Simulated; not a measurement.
System: C2H10Si2, charge 0, multiplicity 1. 
Coordinates optimised at B3LYP-D3(BJ)/def2-TZVP:
```xyz
14

Si     2.1730    -0.4399    -0.6001
C      0.3460     0.0043    -0.6891
C     -0.3460    -0.0043     0.6891
Si    -2.1730     0.4399     0.6001
H      2.8857     0.5271     0.2714
H      2.7985    -0.4196    -1.9456
H      2.3350    -1.7960    -0.0196
H      0.2507     0.9895    -1.1562
H     -0.1491    -0.6974    -1.3675
H     -0.2507    -0.9895     1.1562
H      0.1491     0.6974     1.3675
H     -2.3350     1.7960     0.0196
H     -2.7985     0.4196     1.9456
H     -2.8857    -0.5271    -0.2714
```

Total electronic energies in hartree. Correlated levels leave the core frozen unless marked. No spin-orbit coupling. Non-relativistic. Basis-set limits of correlation are two-point, X^-3; Hartree-Fock from the larger set. The bracket is a focal-point correction in the basis named.

| level | program | energy (Eh) |
|---|---|---|
| HF/6-31G | unnamed code | -659.24791 |
| RI-HF/aug-cc-pV(Q+d)Z | unnamed code | -659.49061 |
| BLYP-D3(BJ)/def2-TZVPD | unnamed code + dftd3 | -661.20185 |
| B3LYP-D4/def2-TZVPD | unnamed code + dftd4 | -661.32250 |
| PBE0-D3(BJ)/def2-TZVP | unnamed code + dftd3 | -660.90814 |
| PBE0-D4/def2-TZVPD | unnamed code + dftd4 | -660.90786 |
| PBE0/def2-TZVP | unnamed code | -660.89822 |
| r2SCANh-D4/def2-TZVPD | unnamed code + dftd4 | -661.13840 |
| LC-wPBE/def2-TZVPD | unnamed code | -661.02576 |
| B2GP-PLYP-D3(BJ)/def2-TZVPD | unnamed code + dftd3 | -660.82328 |
| RI-MP2/cc-pV(T+d)Z | unnamed code | -660.09326 |
| CCSD(T)/cc-pwCVTZ | unnamed code | -660.19263 |
| CCSD(T)/aug-cc-pV(Q+d)Z | unnamed code | -660.23643 |
| RI-MP2/CBS(cc-pV(T+d)Z,cc-pV(Q+d)Z)+[CCSD(T)-MP2]/cc-pV(D+d)Z | unnamed code | -660.2659 |
| CCSD(T)/CBS(aug-cc-pV(T+d)Z,aug-cc-pV(Q+d)Z) | unnamed code | -660.2565 |

Totals of different functionals don't rank their quality; only differences between species are comparable.
